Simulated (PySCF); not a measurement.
## BeCl2(en) (SMILES [Cl][Be]1([Cl])<-[NH2]CC[NH2]->1)

Geometry:
```tsv
atom	x (Å)	y (Å)	z (Å)
Be1	1.266	0.010	0.886
Cl2	0.871	-0.018	2.746
Cl3	2.882	0.046	-0.117
N4	0.164	1.338	0.162
C5	-0.635	0.673	-0.861
C6	-1.020	-0.685	-0.294
N7	0.223	-1.335	0.105
H8	-0.432	1.690	0.905
H9	0.666	2.128	-0.228
H10	-1.523	1.247	-1.146
H11	-0.004	0.528	-1.740
H12	-1.627	-0.541	0.602
H13	-1.589	-1.270	-1.024
H14	0.718	-1.686	-0.710
H15	0.040	-2.125	0.715
```

The calculation used GIAO PBE/def2-SVP magnetisability, rotational g tensor and spin-rotation constants, non-relativistic, gas phase in PySCF 2.14.0. Geometry: GFN2-xTB.

Question: What are the magnetisability and the molar susceptibility?

Answer: Isotropic -1582 × 10⁻³⁰ J/T², or -95.3 × 10⁻⁶ cm³/mol; principal values -1612, -1580, -1554 × 10⁻³⁰ J/T², anisotropy 51 × 10⁻³⁰ J/T² (root of half the summed squared differences of the principal values). The susceptibility is in cgs units.

Question: Split it along the inertial axes a, b, c into diamagnetic and paramagnetic parts about the centre of mass, with the quadrupole moment.

Answer: 
```
axis  χ (10⁻⁶ cm³/mol)  diamagnetic (10⁻⁶ cm³/mol)  paramagnetic (10⁻⁶ cm³/mol)  summed x² of all electrons (Å²)  quadrupole Θ (D Å)
   a             -97.1                      -780.9                        683.8                            153.8               -1.08
   b             -93.6                      -899.1                        805.6                            125.9              -13.79
   c             -95.2                     -1186.7                       1091.6                             58.1              +14.87
```
Anisotropies 2χaa − χbb − χcc = -5.5 and 2χbb − χaa − χcc = +5.1 × 10⁻⁶ cm³/mol. Θ is traceless in Buckingham's convention.

Question: And the rotational g tensor?

Answer: 
| axis | rotational constant (GHz) | g | nuclear part | electronic part |
| --- | --- | --- | --- | --- |
| a | 1.6654 | +0.0002 | 0.5352 | -0.5350 |
| b | 1.4969 | +0.0029 | 0.5695 | -0.5665 |
| c | 1.0472 | -0.0054 | 0.5316 | -0.5370 |

Asymmetric top; isotopes 9Be, 12C, 35Cl, 1H, 14N; no vibrational averaging.

The PySCF run behind this (15 atoms in its input) took 26 s (wall time) on one thread of Arm Neoverse V1, with a peak memory of 0.5 GiB. The host was shared with other jobs.
